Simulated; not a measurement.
Someone proposes this structure and relaxes it. C2H2F2Si (intended: SMILES FC1=C[Si@@H]1F), H6 moved onto Si4; pre-relaxed with PBE0/def2-TZVP. The geometry shown is the pre-relaxed one.

```xyz
7

F      2.9957     1.1040     0.1467
C      1.8114     0.6667     0.0899
C      0.6830     0.2514     0.0340
Si    -1.0054    -0.3950    -0.0195
F     -1.7908     0.2820    -1.2327
H     -0.9788    -1.8551    -0.2501
H     -1.7153    -0.0540     1.2317
```
Charge 0, spin multiplicity 1.

Describe the outcome of relaxing it with frozen-core MP2/def2-TZVP, restricted.

After 5 energy evaluations the energy has fallen by 0.36 kcal/mol and it keeps the bonding that the shown geometry already has, SMILES FC#C[SiH2]F, which is not the intended ring. The end point (Cs): minimum.

Final geometry:
```xyz
7

F      3.0145     1.1126     0.1457
C      1.8214     0.6698     0.0910
C      0.6792     0.2478     0.0365
Si    -1.0129    -0.3994    -0.0179
F     -1.7966     0.2808    -1.2342
H     -0.9866    -1.8513    -0.2473
H     -1.7190    -0.0602     1.2262
```

Another start of this set ends 70.1 kcal/mol lower at this level (C#C[SiH](F)F; Cs). Bonds are judged by distance (1.2 times the sum of covalent radii, 1.32 for bridging hydrogen, 1.5 where pieces are held stiffly; atoms across a flat four-ring of two O, N, S or halogen bridges, and doubly bridged s-block atoms, are not joined).
